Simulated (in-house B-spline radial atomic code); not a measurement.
Inner levels of neptunium as electrons are removed. A shift is the extra binding of the orbital against the neutral atom ([Rn] 5f4 6d1 7s2). Computed with a B-spline radial code for spherical atoms: non-relativistic Hartree-Fock, average of the configuration, point nuclei.

This level leaves out relativity, spin-orbit splitting included, which matters for heavy ions.

```csv
ion,configuration,shift of 4s (eV),shift of 2s (eV),shift of 2p (eV),radius of 4s (bohr),radius of 2s (bohr),radius of 2p (bohr),Σ<r²> (bohr²)
Np35+,[Kr] 4d10 4f12,1037.61,1132.39,1135.49,0.35149,0.067967,0.057359,4.3729
Np36+,[Kr] 4d10 4f11,?,?,?,?,?,?,?
Np37+,[Kr] 4d10 4f10,1166.17,1290.85,1293.32,0.34841,0.067971,0.057363,4.0298
Np38+,[Kr] 4d10 4f9,1231.62,1372.3,1374.43,0.34687,0.067973,0.057365,3.8673
Np39+,[Kr] 4d10 4f8,1297.82,1455.21,1457.02,0.34532,0.067975,0.057368,3.7104
Np40+,[Kr] 4d10 4f7,1364.78,1539.59,1541.06,0.34377,0.067977,0.05737,3.5588
Np41+,[Kr] 4d10 4f6,1432.48,1625.43,1626.56,0.34221,0.067979,0.057372,3.4122
Np42+,[Kr] 4d10 4f5,1500.92,1712.73,1713.5,0.34066,0.067981,0.057374,3.2705
Np43+,[Kr] 4d10 4f4,?,?,?,?,?,?,?
Np44+,[Kr] 4d10 4f3,1639.99,1891.67,1891.72,0.33756,0.067985,0.057378,3.0004
Np45+,[Kr] 4d10 4f2,1710.6,1983.3,1982.99,0.33601,0.067987,0.057381,2.8717
Np46+,[Kr] 4d10 4f1,1781.93,2076.38,2075.7,0.33447,0.067988,0.057383,2.747
Np47+,[Kr] 4d10,1853.96,2170.89,2169.83,0.33292,0.06799,0.057385,2.6261
Np48+,[Kr] 4d9,1922.28,2266.7,2266.42,0.33165,0.067981,0.057376,2.4904
Np49+,[Kr] 4d8,?,?,?,?,?,?,?
Np50+,[Kr] 4d7,2060.44,2461.52,2462.85,0.32911,0.067961,0.057358,2.2273
Np51+,[Kr] 4d6,2130.29,2560.51,2562.69,0.32786,0.067951,0.057348,2.0998
Np52+,[Kr] 4d5,2200.64,2660.56,2663.61,0.32661,0.067941,0.057338,1.9748
Np53+,[Kr] 4d4,2271.51,2761.65,2765.61,0.32537,0.06793,0.057328,1.8523
```

(1) Fill in the row of Np36+.

(2) Fill in the row of Np43+.

(3) Fill in the row of Np49+.

Results:

(1) shift of 4s (eV): 1101.5; shift of 2s (eV): 1210.88; shift of 2p (eV): 1213.66; radius of 4s (bohr): 0.34995; radius of 2s (bohr): 0.067969; radius of 2p (bohr): 0.057361; Σ<r²> (bohr²): 4.1983.

(2) shift of 4s (eV): 1570.09; shift of 2s (eV): 1801.47; shift of 2p (eV): 1801.89; radius of 4s (bohr): 0.33911; radius of 2s (bohr): 0.067983; radius of 2p (bohr): 0.057376; Σ<r²> (bohr²): 3.1333.

(3) shift of 4s (eV): 1991.1; shift of 2s (eV): 2363.58; shift of 2p (eV): 2364.1; radius of 4s (bohr): 0.33038; radius of 2s (bohr): 0.067971; radius of 2p (bohr): 0.057367; Σ<r²> (bohr²): 2.3575.

Run times: 20 timed runs behind this needed 0.04 to 0.14 s of wall time each (median 0.08 s), on one thread (processor not recorded).
